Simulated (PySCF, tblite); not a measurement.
Isomers of C6H10N2Si, one GFN2-xTB conformer each. Single-point energies are computed at PBE0/pcSseg-1 (PySCF, gas phase, no added dispersion term), electronic only.

```
                   SMILES  GFN2-xTB relative energy (kJ/mol)
c1cn([C@@H]2CC[SiH2]2)cn1                                0.0
CN(C)[C@@H]1C=C[Si@H]1C#N                              293.3
      C#C[Si@@H](C#N)CCNC                              344.7
```

Conformers: `[cH:1]1[cH:2][n:3]([C@@H:4]2[CH2:5][CH2:6][SiH2:7]2)[cH:8][n:9]1` with C2–N3–C4–C5 -124°, N3–C4–C5–C6 -131°, C4–C5–C6–Si7 9°, C5–C6–Si7–C4 -7°, N3–C4–Si7–C6 126°; `[CH3:1][N:2]([CH3:3])[C@@H:4]1[CH:5]=[CH:6][Si@H:7]1[C:8]#[N:9]` with C1–N2–C4–C5 -59°; `[CH:1]#[C:2][Si@@H:3]([C:4]#[N:5])[CH2:6][CH2:7][NH:8][CH3:9]` with C2–Si3–C6–C7 59°, Si3–C6–C7–N8 173°, C6–C7–N8–C9 178°.

**Question.** What does PBE0/pcSseg-1 give for the same structures?

**Answer.** 
```json
{"SMILES": "c1cn([C@@H]2CC[SiH2]2)cn1", "PBE0/pcSseg-1 E (Eh)": "-633.03796", "PBE0/pcSseg-1 (kJ/mol)": "0.0", "GFN2-xTB (kJ/mol)": "0.0", "point group": "C1"}
{"SMILES": "CN(C)[C@@H]1C=C[Si@H]1C#N", "PBE0/pcSseg-1 E (Eh)": "-632.99797", "PBE0/pcSseg-1 (kJ/mol)": "105.0", "GFN2-xTB (kJ/mol)": "293.3", "point group": "C1"}
{"SMILES": "C#C[Si@@H](C#N)CCNC", "PBE0/pcSseg-1 E (Eh)": "-632.99222", "PBE0/pcSseg-1 (kJ/mol)": "120.1", "GFN2-xTB (kJ/mol)": "344.7", "point group": "C1"}
```

Both levels put the same isomer lowest; measured from each level's own lowest isomer, the values differ by up to 224.6 kJ/mol (C#C[Si@@H](C#N)CCNC: 344.7 against 120.1). As drawn, the lowest has an aromatic ring and a four-membered ring, which the highest lacks; the highest has a C≡N group, a C≡C bond and an N–H bond, which the lowest lacks.

**Question.** Which frontier levels, dipoles and rotational constants go with these structures?

**Answer.** 
```csv
SMILES,"HOMO (eV, PBE0/pcSseg-1)",LUMO (eV),dipole (D),"A, B, C (MHz)"
c1cn([C@@H]2CC[SiH2]2)cn1,-6.43,-0.23,4.48,"3490, 851.9, 836.4"
CN(C)[C@@H]1C=C[Si@H]1C#N,-6.48,-0.95,3.98,"2416, 907.0, 734.8"
C#C[Si@@H](C#N)CCNC,-6.69,-0.75,4.63,"2102, 633.0, 514.1"
```

**Question.** What happens when harmonic zero-point energies from GFN2-xTB frequencies are added?

**Answer.** 
```tsv
SMILES	ZPE (kJ/mol)	electronic (kJ/mol)	with ZPE (kJ/mol)
c1cn([C@@H]2CC[SiH2]2)cn1	388.0	0.0	0.0
CN(C)[C@@H]1C=C[Si@H]1C#N	382.2	105.0	99.3
C#C[Si@@H](C#N)CCNC	378.8	120.1	110.9
```

The zero-point energies span 9.2 kJ/mol. The order is unchanged.

Wall times with 19 atoms in the input: PBE0/pcSseg-1 NMR shielding in PySCF (3 runs), 48 to 71 s each. They ran on one thread of Arm Neoverse N1 or Arm Neoverse V2. The hosts were shared with other jobs, which can slow a run.
